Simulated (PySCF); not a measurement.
# MB anions for M along the halogens

MP2 with double-zeta basis sets in PySCF, for the lowest determinant that a PBE0 search found; no spin–orbit coupling. De refers to high-spin ground-configuration atoms (the charge goes to the atom of lower measured ionisation energy or higher electron affinity, which is not always the lowest computed limit).

```json
{"M": "Cl", "basis": "aug-cc-pVDZ/aug-cc-pV(D+d)Z", "reference, frozen orbitals": "UHF, 6", "charged atom": "Cl−", "state (unpaired electrons)": "doublet (π ↑)", "Re (Å)": "1.913", "ωe (cm⁻¹)": "490", "De (eV)": "1.37"}
{"M": "Br", "basis": "aug-cc-pVDZ/aug-cc-pVDZ-PP", "reference, frozen orbitals": "UHF, 5", "charged atom": "Br−", "state (unpaired electrons)": "doublet (π ↑)", "Re (Å)": "2.127", "ωe (cm⁻¹)": "383", "De (eV)": "1.10"}
{"M": "I", "basis": "aug-cc-pVDZ/aug-cc-pVDZ-PP", "reference, frozen orbitals": "UHF, 5", "charged atom": "I−", "state (unpaired electrons)": "doublet (π ↑)", "Re (Å)": "2.423", "ωe (cm⁻¹)": "298", "De (eV)": "0.82"}
{"M": "At", "basis": "aug-cc-pVDZ/aug-cc-pVDZ-PP", "reference, frozen orbitals": "UHF, 5", "charged atom": "At−", "state (unpaired electrons)": "doublet (π ↑)", "Re (Å)": "2.538", "ωe (cm⁻¹)": "279", "De (eV)": "n/a"}
```

The shortest bond is that of BCl⁻ (1.913 Å), the longest that of BAt⁻ (2.538 Å).

Down a group the atoms grow and get heavier, so bonds lengthen and wavenumbers fall; this series shows no clear exception.

Correlated steps freeze the inner cores (5 to 6 orbitals); shallow outer-core shells are correlated. Correlated levels converge slowly with the basis: in double zeta they bind strong bonds too weakly, by up to about 1 eV, and carry superposition errors of some tenths. Spin–orbit coupling is left out, which matters for elements this heavy, above all for dissociation energies. For an ion De counts to the pair picked by the measured ionisation energies or electron affinities, which need not be the lowest pair at this level. States were picked by a PBE0 search and need not be the measured ground states.
